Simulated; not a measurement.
Cd II, configuration [Kr] 4d9.5 5s1 5d0.5 (fractional occupations, a model configuration).

Method: scalar-relativistic Kohn-Sham, PBEsol, spin-polarised, spherical densities, finite nucleus; open shells are filled with parallel spins first (spin-orbit coupling, left out, can overturn this in heavy ions); Fermi nuclear charge, rms radius 4.6087 fm; computed with a radial shooting solver on a logarithmic mesh with Libxc functionals.

Energy parts (eV):
| part | energy |
|---|---|
| total | -152145.324 |
| kinetic | 158300.813 |
| electron-nucleus | -367309.187 |
| Hartree | 60978.592 |
| exchange-correlation | -4115.542 |

Orbitals (lengths in bohr, moments of r in powers of bohr):
orbital  occ.  eigenvalue (eV)     <r^2>
1s up       1        -26523.75  0.001251
1s down     1        -26523.71  0.001251
2s up       1        -3949.956   0.02045
2s down     1        -3949.842   0.02045
2p up       3        -3546.464   0.01612
2p down     3        -3546.371   0.01612
3s up       1        -747.2627    0.1471
3s down     1        -747.1781    0.1470
3p up       3        -614.9098    0.1482
3p down     3        -614.8177    0.1482
3d up       5        -407.5860    0.1334
3d down     5        -407.4675    0.1334
4s up       1        -119.7286    0.8734
4s down     1        -119.3003    0.8722
4p up       3         -80.7542     1.051
4p down     3         -80.2939     1.047
4d up       5         -25.1605     1.872
4d down   4.5         -24.5148     1.835
5s up       1         -16.1110     7.171
5s down     0         -14.7807     7.183
5d up     0.5          -3.6589     39.98

The highest occupied level is 5d up at -3.659 eV. The configuration is held as typed, so some empty levels lie below it. The electron density at the nucleus is 1.634e+05 e/bohr^3 (large components only). Summed over all electrons, <r^2> = 55.48 bohr^2, which gives a Langevin (diamagnetic) susceptibility term of -43.9 x 10^-6 cm^3/mol. The density falls to 0.001 e/bohr^3 at r = 3.99 bohr. The spin density at the nucleus is 30.88 e/bohr^3 (1s 0.12, 2s -0.15, 3s 0.02, 4s -0.28, 5s 31.17). Spin moment in Bohr magnetons: 2.

Run time: the calculation behind this took 0.29 s (wall time) on one thread (processor not recorded).
